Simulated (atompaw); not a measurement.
**PBE PAW (atompaw) dataset for americium, scalar-relativistic all-electron reference.**

atompaw 4.2.0.5 input, output lines left out:

```
Am 95
GGA-PBE scalarrelativistic loggrid 2001 logderivrange -6 5 276
7 7 6 5 0 0
7 1 0
6 2 0
5 3 7
0 0 0
c
c
c
c
c
v
v
c
c
c
c
v
v
c
c
c
v
c
c
2
3.00 2.60 2.50 2.80
n
n
y
1.85
n
custom polynom vanderbiltortho sinc
3 -0.5 troulliermartins
2.50
3.00
3.00
3.00
3.00
3.00
```

(1) Estimate the cutoffs (Ry, on a coarse ladder) from which the occupation-weighted sum of valence levels, in a spherical-Bessel basis at the reference potential, stays within 10 and 1 mRy of its value at 400 Ry.

(2) What does a ghost test show?

(3) Is the overlap operator S = 1 + Σ q|β⟩⟨β| positive definite (Bessel basis up to 400 Ry)?

Answers

(1) 10 Ry and 18 Ry.

(2) Ghost states, extra bound levels that the all-electron valence spectrum of the same l lacks: s at -27.8 eV, f at -2.24 eV. A true bound ghost makes a file unfit for plane-wave use. The logarithmic derivative shows an extra or strongly shifted pseudo pole above the reference energy (p near 1.86 Ry).

(3) Yes: its lowest eigenvalue is 0.38 (s channel).

Run time: the atompaw run behind this took 15 s (wall time) on one thread (processor not recorded).
